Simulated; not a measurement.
Reactions of `[NH2][SnH3]`.

Gas-phase electronic energies from the program, PBE0-D4/def2-TZVP geometries. CCSD(T)/CBS is the MP2 limit (def2-TZVPP, def2-QZVPP) plus CCSD(T) − MP2 in def2-TZVPP, frozen cores. This one scheme is used for every species. DFT in def2-TZVPP. Elements past krypton have def2 core potentials. For Sn outer-core shells are correlated without core-valence functions, which leaves a few kJ/mol of doubt a bond. One conformer a species, not always the lowest.

```
                                               reaction  CCSD(T)/CBS(def2) (kJ/mol)
`[NH2][SnH3]` + `CB[SiH3]` → `C[B]([SiH3])[SnH3]` + NH₃                         -15
             `[NH2][SnH3]` + CH₃SH → `C[S][SnH3]` + NH₃                           ?
            `[NH2][SnH3]` + `CCO` → `CC[O][SnH3]` + NH₃                         -30
  `[NH2][SnH3]` + `CC(=N)O` → `N=C(O)[CH2][SnH3]` + NH₃                           1
            `[NH2][SnH3]` + `C#C` → `C#[C][SnH3]` + NH₃                         -29
```

Q: Fill in the missing values. (Estimate.)

A: Computed: `[NH2][SnH3]` + CH₃SH → `C[S][SnH3]` + NH₃: -69.0 kJ/mol.

Largest T1 diagnostic: 0.014, for `C#[C][SnH3]`.

Wall-clock times of runs on species here (4 to 13 atoms): PBE0-D4/def2-TZVPP single point (12 runs), 0.35 to 4.6 s each; PBE0-D4/def2-TZVP vibrational analysis (11 runs), 6 s to 4 min each. They ran on 2 to 4 threads of various AMD EPYC, Arm Neoverse and Intel Xeon processors (where recorded). Some hosts were shared, so the times are rough. The program was a development build.
